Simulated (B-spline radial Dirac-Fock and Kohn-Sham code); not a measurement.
**Po⁷⁹⁺: scattering cross sections and density moments**

System: Po⁷⁹⁺, [He] 2s2 2p1.

Level of theory: Dirac-Fock orbitals of the configuration average with a finite nucleus; a B-spline atomic structure program.

- Sum of ⟨r⟩: 0.2121 bohr
- Sum of ⟨r²⟩: 0.01388 bohr²
- Sum of ⟨1/r⟩: 288.41 per bohr
- Langevin diamagnetic susceptibility: -0.0110 × 10⁻⁶ cm³/mol
- Lamb shielding (α²/3)Σ⟨1/r⟩: 5119 ppm

Coherent scattering is the Thomson cross section weighted by f₀², without anomalous dispersion; incoherent scattering is Klein-Nishina weighted by S. The Lamb formula is the non-relativistic shielding expression. Electron correlation is left out. A dash stands where the photon energy is too low for the approximation behind that column; near and below the binding energies the other columns are rough too.

```tsv
hν (keV)	coherent (b)	incoherent (b)	incoherent per electron (b)
2	16.62	–	–
5	16.58	–	–
8.0478	16.49	–	–
17.4793	15.98	–	–
30	14.84	–	–
50	12.44	–	–
200	3.262	1.267	0.253
1000	0.2607	0.9754	0.195
```

Incoherent scattering overtakes coherent scattering between 200 and 1000 keV.

Values without a named source are computed, but for edge energies of neutral atoms, which are taken from tables.
